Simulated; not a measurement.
Series (H2InX)2: PBE-D4/def2-TZVP single points on relaxed structures, gas phase. Core potentials for In, no spin–orbit coupling. Binding counts from free atoms in the multiplicity of their measured ground term, without zero-point energy. A dash marks a value that wasn't run or was left out as unsound. The structures are stationary points that may keep the symmetry of their start. Remarks come from the PBE and PBE0 runs and from stability tests at other levels; not every state was tested. HOMO above LUMO (over both spins in singlets and doublets, within one spin in higher multiplets; at PBE or PBE0), or a gap under 0.15 eV within one spin, warns that the state may not be the lowest or that an electron is smeared out.

(1) Estimate the order by binding per atom (eV), lowest first.
A. (H2In-mu-AsH2)2 (In2As2H8) (singlet)
B. (H2In-mu-F)2 (In2H4F2) (singlet)
C. (H2In-mu-OH)2 (In2O2H6) (singlet)
D. (H2In-mu-OEt)2 (C4H14In2O2) (singlet)
E. (H2In-mu-Cl)2 (In2H4Cl2) (singlet)

(1) A (2.24), E (2.30), B (2.61), C (2.80), D (3.60).

In full:

| species | atoms | state | geometry | HOMO (eV) | LUMO (eV) | gap (eV) | vertical IE (eV) | vertical triplet (eV) | binding per atom (eV) | point group (within 0.1 Å) | remarks |
| --- | --- | --- | --- | --- | --- | --- | --- | --- | --- | --- | --- |
| (H2In-mu-Cl)2 (In2H4Cl2) | 8 | singlet | PBE0-D4/def2-SVP | -7.07 | -1.97 | 5.10 | 9.49 | 5.04 | 2.30 | D2h | – |
| (H2In-mu-F)2 (In2H4F2) | 8 | singlet | B3LYP-D4/def2-SVP | -7.27 | -1.81 | 5.46 | 9.84 | 5.40 | 2.61 | D2h | – |
| (H2In-mu-OH)2 (In2O2H6) | 10 | singlet | PBE0-D4/def2-SVP | -6.78 | -1.65 | 5.13 | 9.29 | 5.09 | 2.80 | C2v | – |
| (H2In-mu-AsH2)2 (In2As2H8) | 12 | singlet | PBE0-D4/def2-SVP | -6.05 | -1.67 | 4.37 | 8.29 | 4.23 | 2.24 | D2h | – |
| (H2In-mu-OEt)2 (C4H14In2O2) | 22 | singlet | PBE-D4/def2-SVP | -6.12 | -1.33 | 4.79 | – | – | 3.60 | C2 | gap within one spin near zero at PBE or PBE0 (+1 doublet), HOMO above LUMO (+1 doublet), gap within one spin near zero at PBE or PBE0 (triplet), HOMO above LUMO (triplet) |

The gap (eV) runs from 4.37 ((H2In-mu-AsH2)2) to 5.46 ((H2In-mu-F)2). The vertical IE (eV) runs from 8.29 ((H2In-mu-AsH2)2) to 9.84 ((H2In-mu-F)2). The vertical triplet (eV) runs from 4.23 ((H2In-mu-AsH2)2) to 5.40 ((H2In-mu-F)2).

Timing: 23 of the runs behind this (inputs of 8 to 22 atoms) needed 3.3 to 85 s of wall time each (median 7 s), on 2 to 4 threads of various AMD EPYC and Arm Neoverse processors, plus one NVIDIA H100 GPU for 3 of the runs. Of these: PBE0-D4/def2-TZVP single point (5 runs, 8 to 22 atoms), 4.7 to 16 s each on 2 to 4 threads, plus one NVIDIA H100 GPU for one of the runs; PBE-D4/def2-SVP relaxation (22 atoms), 85 s on one NVIDIA H100 GPU, with 2 threads. Each time covers all that its run computed. The hosts and some GPUs were shared with other jobs. The program was a development build.
